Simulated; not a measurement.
Reaction (ligand exchange at a P–O bond): `P[O][SbH2]` + `N=C(F)F` → `FC(F)=NP` + `[OH][SbH2]`

Isolated molecules relaxed with PBE0-D4/def2-TZVP; ΔE leaves out vibrations. CCSD(T)/CBS is the MP2 limit (def2-TZVPP, def2-QZVPP) plus CCSD(T) − MP2 in def2-TZVPP, frozen cores. DFT in def2-TZVPP. def2 core potentials past Kr. For Sb outer-core shells are correlated without core-valence functions, which leaves a few kJ/mol of doubt a bond. One conformer a species, not always the lowest.

Is it downhill or uphill in electronic energy at CCSD(T)/CBS, and by how much? (Best estimate.)

The program gave: Uphill: ΔE = +0.18 eV.

What do these levels give: BLYP-D4, BHLYP-D4, revPBE, MP2/def2-SVP, MP2/def2-TZVPP, HF/CBS(def2)? (Best estimate.)

The program gave: BLYP-D4 0.13, BHLYP-D4 0.20, revPBE 0.08, MP2/def2-SVP 0.16, MP2/def2-TZVPP 0.15, HF/CBS(def2) 0.26 eV.

Largest T1 diagnostic among the species: 0.015.

From BLYP to BHLYP (50 % exact exchange), in def2-TZVPP and without D4, ΔE moves by +0.06 eV. Leaving LDA and LC-ωPBE aside and taking each functional with its dispersion term where it has one, the values, not all of them listed here, spread over 0.13 eV, from revPBE-D4 to BHLYP-D4. In def2-TZVPP, CCSD(T) changes the Hartree–Fock value by −0.08 eV (the triples alone add −0.01 eV) and MP2 changes it by −0.09 eV.

Wall times of runs on species here (5 to 7 atoms): revPBE-D4/def2-TZVPP single point (4 runs), 1 to 2 s each; PBE-D4/def2-TZVPP single point (4 runs), 1.2 to 2.5 s each; MP2/def2-QZVPP single point (4 runs), 4.6 to 19 s each; PBE0-D4/def2-TZVP vibrational analysis (4 runs), 27 s to 1.8 min each. They ran on 2 threads of various AMD EPYC and Arm Neoverse processors. The hosts were shared, and the program was a development build.
